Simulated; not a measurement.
Values are calculated unless marked as measured or tabulated.
Correlation energies from several functionals, in hartree. Species: Mn2+ [Ar] 3d5; Rf11+ [Rn] 5f7; No+ [Rn] 5f14 7s1. Level of theory: non-relativistic Kohn-Sham, PBE, spin-polarised, spherical densities, point nucleus (a radial shooting solver on a logarithmic mesh with Libxc functionals). Every spin shell is full or empty, so the densities are truly spherical. Functionals are evaluated on that one density, not self-consistently.

functional      Mn2+    Rf11+      No+
PW92         -1.9760  -10.461  -10.936
VWN5         -1.9860  -10.501  -10.978
Wigner       -1.1257  -5.0261  -5.4703
Chachiyo     -1.9377  -10.355  -10.826
PBE          -1.0053  -6.1804  -6.5924
PBEsol       -1.1573  -6.8931  -7.3349
P86          -1.1363  -6.9434  -7.3738
PW91         -1.0982  -6.6404  -7.0492
OP (B88)    -0.99745  -5.2095  -5.5457
TPSS         -1.0087  -6.1784  -6.5871
r2SCAN       -1.0085  -6.2373  -6.6668
B95          -1.1914  -7.8736  -8.2478
Tao-Mo      -0.94786  -6.0703  -6.4748

Timing: 3 timed runs behind this took 0.17 to 0.4 s of wall time each, on one thread (processor not recorded).
